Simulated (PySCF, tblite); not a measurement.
Isomers of C6H11OP. Computed with GFN2-xTB (tblite): harmonic, unscaled wavenumbers at the GFN2-xTB geometry, gas phase. This tight-binding method is rough: wavenumbers can miss measured ones by several per cent, in bad cases by 10 to 20. Modes of hydrogen on phosphorus can be 10 to 20 % off. One conformer each.

Electronic energies: PBE0/pcSseg-1 single points on the GFN2-xTB geometries (PySCF, gas phase).

| SMILES | electronic energy, lowest = 0 (kcal/mol) |
| --- | --- |
| C=C[P@](C)(=O)C(=C)C | 21.3 |
| CP1CCC(=O)CC1 | 1.5 |
| C=C[P@H](=O)C1CCC1 | 32.2 |
| CC1=C(C)C[PH](=O)C1 | 0.0 |
| CC1=C(C)[P@@H](=O)CC1 | 0.3 |
| C#CP(C)CCCO | 56.2 |
| CC=C=PCCCO | 55.1 |
| CCC(C)(C)P=C=O | 20.6 |

**Question.** How do GFN2-xTB zero-point energies change the relative energies?

**Answer.** 
```json
{"SMILES": "CC1=C(C)C[PH](=O)C1", "ZPE (kcal/mol)": "96.9", "of it from modes above 1550 cm⁻¹": "48.5", "electronic (kcal/mol)": "0.0", "with ZPE, lowest = 0 (kcal/mol)": "0.0", "lowest mode (cm⁻¹)": "70", "rings": "1"}
{"SMILES": "CC1=C(C)[P@@H](=O)CC1", "ZPE (kcal/mol)": "97.4", "of it from modes above 1550 cm⁻¹": "48.4", "electronic (kcal/mol)": "0.3", "with ZPE, lowest = 0 (kcal/mol)": "0.7", "lowest mode (cm⁻¹)": "80", "rings": "1"}
{"SMILES": "CP1CCC(=O)CC1", "ZPE (kcal/mol)": "98.4", "of it from modes above 1550 cm⁻¹": "49.2", "electronic (kcal/mol)": "1.5", "with ZPE, lowest = 0 (kcal/mol)": "3.1", "lowest mode (cm⁻¹)": "62", "rings": "1"}
{"SMILES": "CCC(C)(C)P=C=O", "ZPE (kcal/mol)": "98.5", "of it from modes above 1550 cm⁻¹": "50.3", "electronic (kcal/mol)": "20.6", "with ZPE, lowest = 0 (kcal/mol)": "22.2", "lowest mode (cm⁻¹)": "35", "rings": "0"}
{"SMILES": "C=C[P@](C)(=O)C(=C)C", "ZPE (kcal/mol)": "95.1", "of it from modes above 1550 cm⁻¹": "52.8", "electronic (kcal/mol)": "21.3", "with ZPE, lowest = 0 (kcal/mol)": "19.6", "lowest mode (cm⁻¹)": "23", "rings": "0"}
{"SMILES": "C=C[P@H](=O)C1CCC1", "ZPE (kcal/mol)": "97.3", "of it from modes above 1550 cm⁻¹": "48.8", "electronic (kcal/mol)": "32.2", "with ZPE, lowest = 0 (kcal/mol)": "32.6", "lowest mode (cm⁻¹)": "42", "rings": "1"}
{"SMILES": "CC=C=PCCCO", "ZPE (kcal/mol)": "97.2", "of it from modes above 1550 cm⁻¹": "50.1", "electronic (kcal/mol)": "55.1", "with ZPE, lowest = 0 (kcal/mol)": "55.4", "lowest mode (cm⁻¹)": "31", "rings": "0"}
{"SMILES": "C#CP(C)CCCO", "ZPE (kcal/mol)": "95.7", "of it from modes above 1550 cm⁻¹": "51.1", "electronic (kcal/mol)": "56.2", "with ZPE, lowest = 0 (kcal/mol)": "55.0", "lowest mode (cm⁻¹)": "45", "rings": "0"}
```

The zero-point energies span 3.4 kcal/mol, from `C=C[P@](C)(=O)C(=C)C` to `CCC(C)(C)P=C=O`. The lowest isomer stays, but the order above it changes.

**Question.** And how do the electronic energies of GFN2-xTB itself compare?

**Answer.** `CC1=C(C)C[PH](=O)C1` 0.0; `CC1=C(C)[P@@H](=O)CC1` 0.1; `CP1CCC(=O)CC1` 31.8; `CCC(C)(C)P=C=O` 52.1; `C=C[P@](C)(=O)C(=C)C` 36.7; `C=C[P@H](=O)C1CCC1` 26.9; `CC=C=PCCCO` 80.8; `C#CP(C)CCCO` 85.7 kcal/mol, lowest = 0. Against the energies above, taken from the same isomer `CC1=C(C)C[PH](=O)C1`, the largest difference is 31.5 kcal/mol.

**Question.** What do entropy and thermal enthalpy add at 298.15 K and 1 bar (rigid rotor, harmonic oscillator, one conformer each)?

**Answer.** 
```json
{"SMILES": "CC1=C(C)C[PH](=O)C1", "point group": "Cs", "symmetry number": "1", "S (cal/(mol K))": "95.4", "H − H(0) (kcal/mol)": "6.57", "ZPE + H − H(0) − TS (kcal/mol)": "75.0"}
{"SMILES": "CC1=C(C)[P@@H](=O)CC1", "point group": "C1", "symmetry number": "1", "S (cal/(mol K))": "95.4", "H − H(0) (kcal/mol)": "6.61", "ZPE + H − H(0) − TS (kcal/mol)": "75.5"}
{"SMILES": "CP1CCC(=O)CC1", "point group": "Cs", "symmetry number": "1", "S (cal/(mol K))": "91.9", "H − H(0) (kcal/mol)": "6.20", "ZPE + H − H(0) − TS (kcal/mol)": "77.2"}
{"SMILES": "CCC(C)(C)P=C=O", "point group": "C1", "symmetry number": "1", "S (cal/(mol K))": "99.6", "H − H(0) (kcal/mol)": "7.14", "ZPE + H − H(0) − TS (kcal/mol)": "76.0"}
{"SMILES": "C=C[P@H](=O)C1CCC1", "point group": "C1", "symmetry number": "1", "S (cal/(mol K))": "95.5", "H − H(0) (kcal/mol)": "6.41", "ZPE + H − H(0) − TS (kcal/mol)": "75.2"}
{"SMILES": "CC=C=PCCCO", "point group": "C1", "symmetry number": "1", "S (cal/(mol K))": "103.0", "H − H(0) (kcal/mol)": "7.32", "ZPE + H − H(0) − TS (kcal/mol)": "73.8"}
{"SMILES": "C#CP(C)CCCO", "point group": "C1", "symmetry number": "1", "S (cal/(mol K))": "104.6", "H − H(0) (kcal/mol)": "7.65", "ZPE + H − H(0) − TS (kcal/mol)": "72.1"}
```

Not tabulated: `C=C[P@](C)(=O)C(=C)C` (lowest mode only 23 cm⁻¹).

Wall time of the runs with 19 atoms in the input, where recorded: PBE0/pcSseg-1 NMR shielding in PySCF (8 runs), 27 s to 2.1 min each. They ran on one thread of various AMD EPYC and Arm Neoverse processors (where recorded). Each time covers all that its run computed. Some hosts were shared with other jobs.
